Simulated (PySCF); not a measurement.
Compound: C₆H₄F₃NS.
SMILES: `FC(F)(F)Sc1cccnc1`

Method: TDDFT PBE0/def2-SVPD, vertical, gas phase, core orbitals frozen in the response (PySCF). One conformer (not necessarily the lowest) at the PBE0-D3(BJ)/def2-SVP geometry, without solvent, vibrations or thermal averaging. Torsions of this conformer, `[F:1][C:2]([F:3])([F:4])[S:5][c:6]1[cH:7][cH:8][cH:9][n:10][cH:11]1`: F1–C2–S5–C6 61°, C2–S5–C6–C7 -91°.

```csv
state,λ (nm),E (eV),f,"main configurations (H = HOMO, L = LUMO)"
S1,271.9,4.56,0.0019,H→L (92%)
S2,256.3,4.84,0.0028,H→L+1 (86%)
S3,239.6,5.17,0.0007,"H-2→L (47%), H-1→L (40%)"
S4,225.7,5.49,0.054,"H-1→L (29%), H-2→L (27%), H-3→L+1 (16%)"
S5,219.4,5.65,0.0004,"H-2→L+1 (44%), H-1→L+1 (39%), H→L+1 (12%)"
S6,203.0,6.11,0.124,"H-3→L (24%), H-1→L+1 (23%), H-2→L+1 (22%)"
S7,200.0,6.20,0.0008,"H→L+2 (67%), H-2→L+2 (12%), H-1→L+2 (10%)"
S8,178.5,6.94,0.134,"H-2→L+2 (46%), H-3→L+1 (28%), H→L+2 (10%)"
S9,178.0,6.97,0.075,"H-1→L+2 (42%), H-3→L (30%)"
S10,177.5,6.98,0.173,"H-1→L+2 (35%), H-3→L (20%), H→L+2 (13%)"
```

Triplets (Tamm–Dancoff): T1 4.03 eV, H→L (57%), H→L+1 (15%), H-1→L (9%); T2 4.10 eV, H-1→L (23%), H-1→L+1 (22%), H-2→L (20%); T3 4.57 eV, H→L+1 (57%), H→L (30%); T4 4.59 eV, H-1→L (31%), H-2→L (20%), H-1→L+1 (19%).

The lowest singlet lies at 4.56 eV (272 nm, ultraviolet) and is very weak; its leading configuration is HOMO→LUMO (92%). The most intense listed level is S10 at 6.98 eV (178 nm, f = 0.173), 2.42 eV above S1. It is the last of those listed, so stronger ones may follow. Löwdin shares by element: HOMO nitrogen 33%, sulfur 33%, carbon 14% or more (atoms not listed hold the other 20%); LUMO carbon 56% or more, nitrogen 14% (atoms not listed hold the other 30%). The oscillator strengths of these states sum to 0.567; summed over the whole spectrum of an exact calculation they would give the number of electrons, 90 (Thomas–Reiche–Kuhn). Of the 10 states listed, 5 reach f = 0.01 and 1 stays under 0.0005. The listed states span 2.42 eV, and the widest gap between neighbours is 0.75 eV (S7 to S8). Singlets were solved by full linear response, triplets in the Tamm–Dancoff approximation.

The TDDFT PBE0/def2-SVPD run behind this (15 atoms in its input) took 70 s on 2 threads of Intel Xeon Platinum 8259CL, with a peak memory of 1.5 GiB. The host was shared with other jobs, which can slow a run.
